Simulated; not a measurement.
No+, configuration [Rn] 5f14 7s0.75 6d0.25 (fractional occupations, a model configuration). All-electron calculation, scalar-relativistic Kohn-Sham, r2SCAN, spin-polarised, spherical densities, finite nucleus; open shells are filled with parallel spins first (spin-orbit coupling, left out, can overturn this in heavy ions); meta-GGA in the generalised Kohn-Sham scheme; Fermi nuclear charge, rms radius 5.9 fm (estimated from 0.836 A^(1/3) + 0.57 fm). Program: a radial shooting solver on a logarithmic mesh with Libxc functionals.

Local quantities along the radius. ELF = 1/(1 + alpha^2) is the electron localisation function; alpha = (tau - tau_W)/tau_unif compares the Pauli kinetic energy density with that of the uniform gas (summed over spins); s = |grad rho|/(2 (3 pi^2)^(1/3) rho^(4/3)) is the reduced gradient; -r V(r) is the screened charge that the Kohn-Sham potential of spin up presents (atomic units). tau is taken from the large components.

r (bohr)    ELF    alpha       s  -r V(r)
0.001122  1.000  0.02094  0.9053    101.2
0.001558  0.999  0.02689  0.8013    100.9
0.002163  0.999  0.03679  0.7334    100.4
0.003003  0.997  0.05471  0.6982    99.75
0.004168  0.992  0.09065  0.6943    98.90
0.005786  0.971   0.1717  0.7196    97.76
0.008032  0.878   0.3734  0.7597    96.26
0.01115   0.582   0.8473  0.7476    94.18
0.01548   0.341    1.391  0.5522    91.58
0.02149   0.458    1.087  0.3115    88.33
0.02983   0.714   0.6335  0.3108    84.30
0.04141   0.701   0.6532  0.4388    79.20
0.05748   0.392    1.245  0.4299    72.97
0.0798    0.477    1.046  0.2001    65.89
0.1108    0.700   0.6551  0.3173    57.89
0.1538    0.389    1.254  0.4145    48.88
0.2135    0.518   0.9654  0.1555    39.91
0.2963    0.694   0.6634  0.3850    31.09
0.4114    0.303    1.516  0.4885    22.95
0.5756    0.594   0.8261  0.2429    16.10
0.7991    0.555   0.8950  0.4374    10.27
1.109     0.461    1.080  0.5031    6.239
1.54      0.509   0.9822  0.6982    3.851
2.138     0.291    1.561   1.192    2.472
2.968     0.113    2.806   1.660    1.943
4.119     0.255    1.709   2.107    1.879
5.719     0.154    2.342   4.664    1.250
7.939     0.004    16.62   14.51    1.164

On this mesh the ELF has minima near r = 0.015, 0.068, 0.18, 0.41, 3.0 bohr, which separate the shells, and maxima near 0.035 (0.75), 0.11 (0.70), 0.30 (0.69), 0.68 (0.64), 1.5 (0.51), 4.8 (0.28).

The run behind this took 0.36 s of wall time on one thread (processor not recorded).
